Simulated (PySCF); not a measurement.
Molfile (atoms numbered from 1):
```
C8H20GaO4
     RDKit          3D

 33 32  0  0  0  0  0  0  0  0999 V2000
    1.4127    2.1654   -2.2785 C   0  0  0  0  0  0  0  0  0  0  0  0
    0.0024    1.6070   -2.4239 C   0  0  0  0  0  0  0  0  0  0  0  0
   -0.0945    0.2879   -2.0262 O   0  0  0  0  0  0  0  0  0  0  0  0
   -0.2439   -0.1959   -0.2608 Ga  0  0  0  0  0  4  0  0  0  0  0  0
    0.6463    1.1099    0.7166 O   0  0  0  0  0  0  0  0  0  0  0  0
    0.1935    1.5035    1.9612 C   0  0  0  0  0  0  0  0  0  0  0  0
   -0.9972    2.4504    1.8818 C   0  0  0  0  0  0  0  0  0  0  0  0
    0.5049   -1.8697   -0.0589 O   0  0  0  0  0  0  0  0  0  0  0  0
    1.8181   -2.0719   -0.4439 C   0  0  0  0  0  0  0  0  0  0  0  0
    2.8159   -1.5486    0.5832 C   0  0  0  0  0  0  0  0  0  0  0  0
   -1.9740   -0.2965    0.3663 O   0  0  0  0  0  0  0  0  0  0  0  0
   -2.4942   -1.4513    0.9184 C   0  0  0  0  0  0  0  0  0  0  0  0
   -2.6935   -2.5678   -0.0984 C   0  0  0  0  0  0  0  0  0  0  0  0
    1.6980    2.1441   -1.2152 H   0  0  0  0  0  0  0  0  0  0  0  0
    2.1256    1.5442   -2.8457 H   0  0  0  0  0  0  0  0  0  0  0  0
    1.4813    3.2040   -2.6491 H   0  0  0  0  0  0  0  0  0  0  0  0
   -0.6901    2.2763   -1.8641 H   0  0  0  0  0  0  0  0  0  0  0  0
   -0.3068    1.6882   -3.4903 H   0  0  0  0  0  0  0  0  0  0  0  0
   -0.0971    0.6396    2.6020 H   0  0  0  0  0  0  0  0  0  0  0  0
    1.0207    2.0106    2.5062 H   0  0  0  0  0  0  0  0  0  0  0  0
   -0.7415    3.3272    1.2643 H   0  0  0  0  0  0  0  0  0  0  0  0
   -1.8409    1.9226    1.4102 H   0  0  0  0  0  0  0  0  0  0  0  0
   -1.3080    2.8037    2.8812 H   0  0  0  0  0  0  0  0  0  0  0  0
    2.0424   -1.5974   -1.4254 H   0  0  0  0  0  0  0  0  0  0  0  0
    1.9937   -3.1609   -0.5907 H   0  0  0  0  0  0  0  0  0  0  0  0
    2.6606   -2.0511    1.5523 H   0  0  0  0  0  0  0  0  0  0  0  0
    3.8601   -1.7149    0.2643 H   0  0  0  0  0  0  0  0  0  0  0  0
    2.6514   -0.4703    0.7387 H   0  0  0  0  0  0  0  0  0  0  0  0
   -3.4760   -1.2135    1.3854 H   0  0  0  0  0  0  0  0  0  0  0  0
   -1.8600   -1.8515    1.7416 H   0  0  0  0  0  0  0  0  0  0  0  0
   -3.1501   -3.4612    0.3634 H   0  0  0  0  0  0  0  0  0  0  0  0
   -3.3446   -2.2243   -0.9188 H   0  0  0  0  0  0  0  0  0  0  0  0
   -1.7159   -2.8497   -0.5200 H   0  0  0  0  0  0  0  0  0  0  0  0
  1  2  1  0
  2  3  1  0
  3  4  1  0
  4  5  1  0
  5  6  1  0
  6  7  1  0
  4  8  1  0
  8  9  1  0
  9 10  1  0
  4 11  1  0
 11 12  1  0
 12 13  1  0
  1 14  1  0
  1 15  1  0
  1 16  1  0
  2 17  1  0
  2 18  1  0
  6 19  1  0
  6 20  1  0
  7 21  1  0
  7 22  1  0
  7 23  1  0
  9 24  1  0
  9 25  1  0
 10 26  1  0
 10 27  1  0
 10 28  1  0
 12 29  1  0
 12 30  1  0
 13 31  1  0
 13 32  1  0
 13 33  1  0
M  CHG  1   4  -1
M  END
```

Geometry: PBE0-D3(BJ)/def2-SVP; GIAO shifts from PySCF 2.14.0 with density-fitted response routines, gas phase, non-relativistic, averaged over equivalent atoms.

At PBE/pcSseg-1 (345 basis functions):
```
                                          atoms  δ (ppm)
                                   C2/C6/C9/C12     66.6
                                  C1/C7/C10/C13     24.4
                                   O3/O5/O8/O11     69.7
                                            Ga4    154.3
                H17/H18/H19/H20/H24/H25/H29/H30     4.11
H14/H15/H16/H21/H22/H23/H26/H27/H28/H31/H32/H33     1.18
```

Shifts are taken against calculated references (same method and geometry level): ¹³C (180.03 ppm), ¹H (31.20 ppm) vs TMS; ¹⁷O (334.63 ppm) vs H2O; ⁷¹Ga (1663.69 ppm) against GaH4-.

What do these become at PBE0/pcSseg-1?

## Answers


```
                                          atoms  δ at PBE0/pcSseg-1  change
                                   C2/C6/C9/C12                63.3    -3.3
                                  C1/C7/C10/C13                23.9    -0.5
                                   O3/O5/O8/O11                46.1   -23.6
                                            Ga4               132.5   -21.8
                H17/H18/H19/H20/H24/H25/H29/H30                3.81   -0.30
H14/H15/H16/H21/H22/H23/H26/H27/H28/H31/H32/H33                1.15   -0.03
```

Referencing at the same level of theory: ¹³C (σref 184.41), ¹H (σref 31.27) vs TMS; H2O for ¹⁷O (σref 334.56); ⁷¹Ga (σref 1710.18) against GaH4-.

The largest change is at O3/O5/O8/O11 (oxygen bonded to C, Ga). Cost: 345 basis functions.

Relativistic effects, spin–orbit coupling among them, are left out; they matter for Ga and for the light atoms bonded to it. Experimental scales use liquid or dissolved standards, which lie at an offset from isolated H2O (liquid H2O: subtract about 36 ppm).

Wall time of the runs with 33 atoms in the input: PBE/pcSseg-1 NMR shielding, 89 s; PBE0/pcSseg-1 NMR shielding, 91 s. They ran on 2 threads of AMD EPYC 9R45. The times give a sense of scale, and aren't a controlled comparison. The hosts were shared with other jobs.
